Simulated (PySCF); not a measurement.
AlCl, charge +1, doublet, geometry from GFN2-xTB (such geometries of metal compounds can be far from the true shape) (a state made from the parent by changing its charge; the spin is typed, not shown lowest).

Here is a job for PySCF.
```python
from pyscf import gto, scf, dft

mol = gto.Mole()
mol.atom = '''
    Al   -0.00000000   -0.00000000   -1.12380569
    Cl    0.00000000    0.00000000    0.85938083
'''
mol.basis = 'def2-sv(p)'
mol.charge = 1
mol.spin = 1
mol.verbose = 4
mol.build()

mf = dft.UKS(mol)
mf.xc = 'pbe'
mf.kernel()
```

**Question.** What does this run give for the nuclear repulsion energy, number of basis functions, total energy?

**Answer.** 
```
Property                         Result
-------------------------  ------------
nuclear repulsion energy     58.9698 Eh
number of basis functions            36
total energy               -701.7952 Eh
```

These values belong to the state on which the SCF converged, which isn't shown to be the lowest.
